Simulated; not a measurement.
Geometry optimisation, DFT LDA, scalar-relativistic, plane waves, PAW.

input.yaml

```yaml
accuracy: low
crystal:
  lattice:
    - [8.591347, 0.0, 0.0]
    - [4.295674, 7.440325, 0.0]
    - [0.0, 0.0, 15.676537]
  atoms:
    - { symbol: Al, position: [0.1111111, 0.1111111, 0.0637896] }
    - { symbol: Al, position: [0.4444444, 0.1111111, 0.0637896] }
    - { symbol: Al, position: [0.7777778, 0.1111111, 0.0637896] }
    - { symbol: Al, position: [0.1111111, 0.4444444, 0.0637896] }
    - { symbol: Al, position: [0.4444444, 0.4444444, 0.0637896] }
    - { symbol: Al, position: [0.7777778, 0.4444444, 0.0637896] }
    - { symbol: Al, position: [0.1111111, 0.7777778, 0.0637896] }
    - { symbol: Al, position: [0.4444444, 0.7777778, 0.0637896] }
    - { symbol: Al, position: [0.7777778, 0.7777778, 0.0637896] }
    - { symbol: Al, position: [-0.1111111, 0.2222222, 0.2129468] }
    - { symbol: Al, position: [0.2222222, 0.2222222, 0.2129468] }
    - { symbol: Al, position: [0.5555556, 0.2222222, 0.2129468] }
    - { symbol: Al, position: [-0.1111111, 0.5555556, 0.2129468] }
    - { symbol: Al, position: [0.2222222, 0.5555556, 0.2129468] }
    - { symbol: Al, position: [0.5555556, 0.5555556, 0.2129468] }
    - { symbol: Al, position: [-0.1111111, 0.8888889, 0.2129468] }
    - { symbol: Al, position: [0.2222222, 0.8888889, 0.2129468] }
    - { symbol: Al, position: [0.5555556, 0.8888889, 0.2129468] }
    - { symbol: Al, position: [0.0, 0.0, 0.362104] }
    - { symbol: Al, position: [0.3333333, 0.0, 0.362104] }
    - { symbol: Al, position: [0.6666667, 0.0, 0.362104] }
    - { symbol: Al, position: [0.0, 0.3333333, 0.362104] }
    - { symbol: Al, position: [0.3333333, 0.3333333, 0.362104] }
    - { symbol: Al, position: [0.6666667, 0.3333333, 0.362104] }
    - { symbol: Al, position: [0.0, 0.6666667, 0.362104] }
    - { symbol: Al, position: [0.3333333, 0.6666667, 0.362104] }
    - { symbol: Al, position: [0.6666667, 0.6666667, 0.362104] }
    - { symbol: Al, position: [0.8752817, 0.2345297, 0.4858558] }
basis:
  ecutwfc: 420.0
kpoints:
  mp_grid: { grid: [2, 2, 1] }
hamiltonian:
  xc: lda
  pseudopotentials: { kind: paw, paw: { folder: soft_1 } }
scf:
  occupations: { method: fermi_dirac, width: 0.1 }
  lower_state_search: "off"
relax:
  f_tol: 0.08
  max_steps: 25
  adjacent_minimum: "off"
  constraints: [{ sites: [0, 1, 2, 3, 4, 5, 6, 7, 8] }]
```

Run as:

```bash
$ dft run input.yaml --threads 1 --pin off --max-ram 3072MiB --backend cpu --events-out ev --progress --plain --runs-dir out
```

Q: Where does it end, and by what steps?

A: It converged. Limits of this set-up: coarse k mesh, thin slab, slab without dipole correction, PAW files made for another functional, low accuracy level. After 4 steps the energy has fallen by 0.209 eV; Al24 moved furthest, 0.21 Å.

| step | energy less start (eV) | largest force component (eV/Å) | accepted |
| --- | --- | --- | --- |
| 0 | 0.0000 | 0.810 | yes |
| 1 | -0.1799 | 0.221 | yes |
| 2 | -0.2021 | 0.080 | yes |
| 3 | -0.1984 | 0.108 | no |
| 4 | -0.2094 | 0.023 | yes |

```xyz
28
Lattice="8.5913 0.0000 0.0000 4.2957 7.4403 0.0000 0.0000 0.0000 15.6765" Properties=species:S:1:pos:R:3
Al 1.432 0.827 1.000
Al 4.296 0.827 1.000
Al 7.159 0.827 1.000
Al 2.864 3.307 1.000
Al 5.728 3.307 1.000
Al 8.591 3.307 1.000
Al 4.296 5.787 1.000
Al 7.159 5.787 1.000
Al 10.023 5.787 1.000
Al -0.001 1.656 3.344
Al 2.864 1.653 3.285
Al 5.723 1.653 3.284
Al 1.432 4.135 3.287
Al 4.294 4.137 3.274
Al 7.157 4.138 3.285
Al 2.864 6.616 3.288
Al 5.727 6.617 3.288
Al 8.592 6.612 3.287
Al 0.002 -0.150 5.578
Al 2.896 -0.021 5.610
Al 5.705 -0.019 5.611
Al 1.577 2.558 5.571
Al 4.291 2.466 5.575
Al 7.001 2.568 5.563
Al 2.857 4.969 5.576
Al 5.735 4.974 5.576
Al 8.594 4.979 5.613
Al 8.575 1.683 7.472
```

Whether the end is a true minimum wasn't checked by a vibrational analysis.

Run time: 66 s on 1 thread of Arm Neoverse V2 (shared host), peak memory 0.83 GiB.
